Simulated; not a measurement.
The numbers below are computed, except where a source is named.
Neutral hydrogen, 1 electrons, occupied as 1s1.

Code: a radial shooting solver on a logarithmic mesh with Libxc functionals. Model: scalar-relativistic Kohn-Sham, Wu-Cohen GGA, spin-polarised, spherical densities, finite nucleus; open shells are filled with parallel spins first; Gaussian nuclear charge, rms radius 0.8783 fm.

Energy parts (eV):
part                   energy
total                 -13.438
kinetic                13.297
electron-nucleus      -26.888
Hartree                 8.309
exchange-correlation   -8.157

Orbitals (lengths in bohr, moments of r in powers of bohr):
orbital  occ.  eigenvalue (eV)   <1/r>  <r^4>
1s up       1          -7.4976  0.9881  28.52

The highest occupied level is 1s up at -7.498 eV. The density falls to 0.001 e/bohr^3 at r = 2.91 bohr. For comparison, the ionisation energy in NIST's Atomic Spectra Database is 13.598 eV (theoretical). In exact Kohn-Sham theory the highest level is minus the ionisation energy, but local and semilocal functionals leave it too shallow, through self-interaction and a potential that decays too fast; potentials with the right tail come closer. Summed over all electrons, <r^2> = 3.254 bohr^2, which gives a Langevin (diamagnetic) susceptibility term of -2.58 x 10^-6 cm^3/mol.

Time and hardware: the run behind this took 0.08 s on one thread (processor not recorded).
